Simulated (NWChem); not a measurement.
|  | SMILES | formula | geometry optimised at |
|---|---|---|---|
| A | C[N](C)[Be][OH] | C2H7BeNO | PBE-D3(BJ)/def2-SVP |
| B | [SiH3]N[SiH](F)F | Si2NH5F2 | PBE0/def2-SVP |
| C | O=C1CC(=O)[SiH2]1 | C3H4O2Si | PBE-D3(BJ)/def2-SVP |
| D | CNB(N)O | CH7BN2O | PBE-D3(BJ)/def2-SVP |

Problem. Rank by dipole moment, lowest first, as NWChem gives it at PBE/6-31+G*. Flexible species stand in one conformer each, which need not be the lowest.

Solution. C (0.40 D), A (1.38 D), D (1.83 D), B (2.72 D)
